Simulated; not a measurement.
Sn (SMILES [Sn+]), charge +1, doublet (core potentials on Sn).

The input:
Input:
```yaml
crystal:
  periodic: [false, false, false]
  atoms:
    - {symbol: Sn, position_ang: [0.00000000, 0.00000000, 0.00000000]}
basis:
  gaussian:
    orbitals: def2-TZVP
hamiltonian:
  xc: b3lyp5
total_charge: 1
magnetization: {spin_polarized: true, initial_magnetization: 1}
accuracy: high
```

Q: Estimate the total energy that B3LYP5/def2-TZVP returns for this input.

A: -213.981328 Ha

Q: Estimate the number of basis functions that B3LYP5/def2-TZVP returns for this input.

A: 50

Q: Estimate the <S^2> that B3LYP5/def2-TZVP returns for this input.

A: 0.752
